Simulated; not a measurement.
Reactions of `N=CC(F)([SiH3])S`.

Program: an electronic-structure code. Geometries: PBE0-D4/def2-TZVP. ΔE: electronic, gas phase. CCSD(T)/CBS adds triple-zeta CCSD(T) − MP2 to the extrapolated MP2 energy (def2 sets, frozen cores). This one scheme is used for every species, atoms too. Functionals use def2-TZVPP. B3LYP here is the variant with VWN-RPA as its local correlation; programs differ in this. No spin–orbit coupling; open shells (•) take unrestricted orbitals. Spin–orbit coupling would lower the free atoms: a little for C, F, S, Si. def2 core potentials past Kr. Bonds to Se, Te are less sure, by a few kJ/mol each and by 10 to 20 or more in all where they break to atoms, as the def2 sets lack core-valence functions. Scalar relativity is left out up to krypton. One conformer a species, not always the lowest.

```csv
reaction,ωB97M-V (kcal/mol),B2PLYP (kcal/mol),B3LYP-D4 (kcal/mol)
`N=CC(F)([SiH3])S` → `FC(C=S)N[SiH3]`,-13.5,-15.5,-13.7
`N=CC(F)([SiH3])S` → `CN1C[Si]1(F)S`,-67.5,-67.7,-65.3
`N=CC(F)([SiH3])S` → `F[SiH]1CN1CS`,-42.7,-42.8,-41.0
`N=CC(F)([SiH3])S` + H₂ → `FC([SiH3])S` + `C=N`,-6.8,-8.5,-6.8
`N=CC(F)([SiH3])S` + `OC[SeH]` → `N=COC[SeH]` + `FC([SiH3])S`,0.5,-0.4,0.2
`N=CC(F)([SiH3])S` + `[SiH3][TeH]` → `N=C[Te][SiH3]` + `FC([SiH3])S`,4.3,1.6,1.4
`N=CC(F)([SiH3])S` → `FC1NC[SiH2]S1`,-37.8,-35.4,-34.7
`N=CC(F)([SiH3])S` → 2 C• + F• + 6 H• + N• + S• + Si•,1017.4,997.8,1012.2
`N=CC(F)([SiH3])S` + H₂O → `OC(F)([SiH3])S` + `C=N`,9.3,9.0,9.3
```

(1) Give the CCSD(T)/CBS values in the same order. (Estimate.)

Largest T1 diagnostic: 0.014, for `N=C[Te][SiH3]`.

Results:

(1) Computed: -14.5, -67.9, -43.3, -6.7, 1.7, 2.4, -36.8, 1010.8, 11.4 kcal/mol.

Wall-clock times of runs on species here (2 to 12 atoms): PBE0-D4/def2-TZVPP single point (14 runs), 0.05 to 4.3 s each on 2 to 4 threads, plus one NVIDIA H100 GPU for 5 of the runs; PBE0-D4/def2-TZVP vibrational analysis (6 runs), 0.15 s to 2.3 min each on 2 threads. They ran on various AMD EPYC and Arm Neoverse processors (where recorded). Some hosts and some GPUs were shared, so the times are rough. The program was a development build.
